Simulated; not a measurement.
The gradient vanishes at this geometry of Al2H4O3 (drawn as [OH][Al]([OH])[O][AlH2]) (point group C2).

```xyz
9

O     -2.5164     0.1098    -0.0191
Al    -0.9879    -0.6191    -0.0141
O     -0.9969    -2.3125    -0.0295
O      0.4401     0.2766     0.0038
Al     1.8685     1.1713     0.0260
H     -2.6327     1.0606    -0.0159
H     -0.1916    -2.8312    -0.0233
H      1.7742     2.7456    -0.0193
H      3.2426     0.3989     0.0912
```
Charge 0, spin multiplicity 1.

Problem. A frequency calculation with B3LYP (VWN5)/def2-TZVP, restricted follows. What does it show?

Solution. First-order saddle, 41i cm⁻¹. Vibrational wavenumbers (cm⁻¹): 41i, 45, 90, 223, 240, 304, 305, 368, 480, 563, 624, 627, 674, 786, 826, 938, 1099, 1940, 1943, 3908, 3909. The lowest imaginary mode moves mainly H9, H8. Stepping along it and relaxing lowers the energy by 0.27 kcal/mol: the bonds are kept (that point against this one: another conformation or arrangement), and the point group is then C2v (minimum). Another start of this set ends 1.11 kcal/mol lower than the final point (same bonds; that end against this one: sorted bond angles differing by up to 9°; Cs).
